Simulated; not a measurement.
Program: an electronic-structure code.

The input (input.yaml):

```yaml
crystal:
  periodic: [false, false, false]
  atoms:
    - { symbol: B, position_ang: [-0.324716, 0.20619, -0.279997] }
    - { symbol: H, position_ang: [-0.610184, 0.645518, 0.816039] }
    - { symbol: "N", position_ang: [1.012775, 0.262455, -0.658528] }
    - { symbol: H, position_ang: [1.746158, 0.644738, -0.078256] }
    - { symbol: H, position_ang: [1.341848, -0.078537, -1.550646] }
    - { symbol: C, position_ang: [-1.458779, -0.390953, -1.189878] }
    - { symbol: H, position_ang: [-1.960297, -1.22319, -0.678257] }
    - { symbol: H, position_ang: [-2.239286, 0.358954, -1.373326] }
    - { symbol: H, position_ang: [-1.106876, -0.757049, -2.161963] }
    - { symbol: Cl, position_ang: [1.624904, 1.854779, 2.495107] }
    - { symbol: H, position_ang: [0.552453, 1.400395, 1.928704] }
basis:
  gaussian: { orbitals: "6-31G*" }
hamiltonian:
  xc: pbe0
neb:
  order_check: false
  images: 9
  f_tol: 0.05
  max_iterations: 8
  optimiser: fire
  climbing: true
  final_atoms:
    - { symbol: B, position_ang: [0.22912691, 0.54852004, -0.78658528] }
    - { symbol: H, position_ang: [-0.75972128, 0.66961961, 3.11888266] }
    - { symbol: "N", position_ang: [1.40418165, -0.196113, -0.83410523] }
    - { symbol: H, position_ang: [1.41385316, -1.16924958, -1.09937205] }
    - { symbol: H, position_ang: [2.31029401, 0.1838225, -0.6041733] }
    - { symbol: C, position_ang: [-1.18962702, -0.02423016, -1.1346288] }
    - { symbol: H, position_ang: [-1.16746929, -1.07945178, -1.4288801] }
    - { symbol: H, position_ang: [-1.86460102, 0.07554612, -0.27596078] }
    - { symbol: H, position_ang: [-1.64688143, 0.54775726, -1.95092735] }
    - { symbol: Cl, position_ang: [0.38178039, 2.26784312, -0.28959225] }
    - { symbol: H, position_ang: [-0.53293607, 1.09923588, 2.55434148] }
  initial_path:
    images:
      - { positions_ang: [[-0.324716, 0.20619, -0.279997], [-0.610184, 0.645518, 0.816039], [1.012775, 0.262455, -0.658528], [1.746158, 0.644738, -0.078256], [1.341848, -0.078537, -1.550646], [-1.458779, -0.390953, -1.189878], [-1.960297, -1.22319, -0.678257], [-2.239286, 0.358954, -1.373326], [-1.106876, -0.757049, -2.161963], [1.624904, 1.854779, 2.495107], [0.552453, 1.400395, 1.928704]] }
      - { positions_ang: [[-0.26191963, 0.16996321, -0.21815834], [-0.51290617, 0.54559374, 0.96488704], [1.08706925, 0.21233909, -0.65607573], [1.77595635, 0.33462737, -0.2204803], [1.43895224, 0.12128114, -1.4335333], [-1.43367285, -0.33013978, -1.12475982], [-1.9444091, -1.18171681, -0.66278027], [-2.18825263, 0.44557695, -1.23356932], [-1.09623008, -0.62857357, -2.11718986], [1.29490302, 1.90818897, 2.10562849], [0.41850961, 1.32615968, 1.86503041]] }
      - { positions_ang: [[-0.19912326, 0.13373642, -0.15631968], [-0.41562834, 0.44566948, 1.11373507], [1.1613635, 0.16222319, -0.65362347], [1.80575471, 0.02451674, -0.3627046], [1.53605648, 0.32109928, -1.3164206], [-1.40856671, -0.26932656, -1.05964163], [-1.92852121, -1.14024362, -0.64730353], [-2.13721927, 0.53219989, -1.09381264], [-1.08558416, -0.50009813, -2.07241672], [0.96490203, 1.96159895, 1.71614999], [0.28456622, 1.25192436, 1.80135682]] }
      - { positions_ang: [[-0.1363269, 0.09750964, -0.09448102], [-0.31835052, 0.34574523, 1.26258311], [1.23565775, 0.11210728, -0.6511712], [1.83555306, -0.28559389, -0.5049289], [1.63316073, 0.52091742, -1.1993079], [-1.38346056, -0.20851334, -0.99452345], [-1.91263331, -1.09877043, -0.6318268], [-2.0861859, 0.61882284, -0.95405597], [-1.07493823, -0.3716227, -2.02764359], [0.63490105, 2.01500892, 1.32667148], [0.15062283, 1.17768904, 1.73768324]] }
      - { positions_ang: [[-0.07353053, 0.06128285, -0.03264236], [-0.22107269, 0.24582097, 1.41143115], [1.309952, 0.06199138, -0.64871893], [1.86535142, -0.59570453, -0.6471532], [1.73026497, 0.72073556, -1.0821952], [-1.35835442, -0.14770012, -0.92940527], [-1.89674541, -1.05729725, -0.61635007], [-2.03515253, 0.70544579, -0.81429929], [-1.06429231, -0.24314726, -1.98287045], [0.30490007, 2.06841889, 0.93719297], [0.01667944, 1.10345372, 1.67400965]] }
      - { positions_ang: [[-0.01073416, 0.02505606, 0.0291963], [-0.12379486, 0.14589671, 1.56027919], [1.38424625, 0.01187547, -0.64626667], [1.89514977, -0.90581516, -0.78937751], [1.82736921, 0.9205537, -0.9650825], [-1.33324827, -0.0868869, -0.86428708], [-1.88085752, -1.01582406, -0.60087333], [-1.98411917, 0.79206874, -0.67454261], [-1.05364639, -0.11467183, -1.93809731], [-0.02510091, 2.12182887, 0.54771447], [-0.11726396, 1.0292184, 1.61033606]] }
      - { positions_ang: [[0.03723806, 0.12974885, -0.13396002], [-0.25098014, 0.25064129, 1.87199988], [1.38823333, -0.02972222, -0.68383438], [1.79889045, -0.95850204, -0.85137641], [1.92395417, 0.77320746, -0.89290066], [-1.30452402, -0.07435555, -0.91835542], [-1.73817987, -1.0285496, -0.76647469], [-1.96021554, 0.64876421, -0.59482625], [-1.1722934, 0.01781399, -1.94066332], [0.05627535, 2.15103172, 0.38025312], [-0.20039838, 1.0432219, 1.79913714]] }
      - { positions_ang: [[0.08521027, 0.23444165, -0.29711633], [-0.37816543, 0.35538587, 2.18372057], [1.39222041, -0.07131992, -0.72140209], [1.70263113, -1.01118893, -0.91337532], [2.02053913, 0.62586122, -0.82071882], [-1.27579977, -0.0618242, -0.97242377], [-1.59550223, -1.04127515, -0.93207604], [-1.93631191, 0.50545969, -0.51510988], [-1.29094041, 0.15029981, -1.94322933], [0.13765161, 2.18023457, 0.21279178], [-0.2835328, 1.0572254, 1.98793823]] }
      - { positions_ang: [[0.13318248, 0.33913445, -0.46027265], [-0.50535071, 0.46013045, 2.49544127], [1.39620749, -0.11291761, -0.75896981], [1.6063718, -1.06387581, -0.97537423], [2.11712409, 0.47851498, -0.74853698], [-1.24707552, -0.04929285, -1.02649211], [-1.45282458, -1.05400069, -1.09767739], [-1.91240828, 0.36215517, -0.43539351], [-1.40958741, 0.28278562, -1.94579534], [0.21902787, 2.20943742, 0.04533044], [-0.36666722, 1.07122889, 2.17673931]] }
      - { positions_ang: [[0.1811547, 0.44382724, -0.62342897], [-0.632536, 0.56487503, 2.80716196], [1.40019457, -0.15451531, -0.79653752], [1.51011248, -1.1165627, -1.03737314], [2.21370905, 0.33116874, -0.67635514], [-1.21835127, -0.03676151, -1.08056045], [-1.31014694, -1.06672624, -1.26327874], [-1.88850465, 0.21885064, -0.35567714], [-1.52823442, 0.41527144, -1.94836134], [0.30040413, 2.23864027, -0.1221309], [-0.44980165, 1.08523239, 2.3655404]] }
      - { positions_ang: [[0.22912691, 0.54852004, -0.78658528], [-0.75972128, 0.66961961, 3.11888266], [1.40418165, -0.196113, -0.83410523], [1.41385316, -1.16924958, -1.09937205], [2.31029401, 0.1838225, -0.6041733], [-1.18962702, -0.02423016, -1.1346288], [-1.16746929, -1.07945178, -1.4288801], [-1.86460102, 0.07554612, -0.27596078], [-1.64688143, 0.54775726, -1.95092735], [0.38178039, 2.26784312, -0.28959225], [-0.53293607, 1.09923588, 2.55434148]] }
  spring: -5.0
```

Run as:

```bash
$ dft run input.yaml --threads 1 --pin off --max-ram 2048MiB --backend cpu --events-out ev --progress --plain --runs-dir out
```

Problem. What does the program answer?

Solution. The input was rejected before any iteration.

```
Error: invalid value for `neb.spring`: must be finite and > 0; got -5 eV/Å²
```

The PBE0/6-31G* path search behind this (11 atoms in its input) lasted 0.03 s of wall time on one thread of Arm Neoverse V1. The host was shared, so the time is rough. The program was a development build.
